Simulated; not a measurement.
Z-matrix (Å, degrees):
```
C
Si 1 1.855
H 1 1.092 2 109.4
H 1 1.092 2 110.7 3 -119.3
H 1 1.092 2 111.3 3 120.1
C 2 1.851 1 119.7 3 -33.5
C 2 1.854 1 119.3 3 23.4
H 2 1.481 1 116.4 3 172.7
H 6 1.086 2 116.8 1 -2.0
H 6 1.086 2 123.1 1 -149.4
Cl 7 1.766 2 121.8 1 2.1
H 7 1.084 2 120.7 1 148.6
```

Total charge 0; spin multiplicity 1.

Task: List the r2SCAN/def2-TZVPP orbital energies in eV (the Gaussian-basis code of the program). (An estimate is asked.)

Result: the program gave: Occupied: -2753.07, -1790.93, -274.36, -273.07, -273.03, -254.42, -193.03, -192.79, -192.78, -141.42, -96.29, -96.28, -96.25, -22.29, -19.62, -18.43, -15.09, -12.97, -12.00, -10.97, -10.63, -10.47, -9.59, -8.89, -8.49, -7.76, -6.70, -5.83. Lowest empty: -0.47, 0.20, 0.85, 1.23, 1.67, 2.38, 2.60, 2.67.
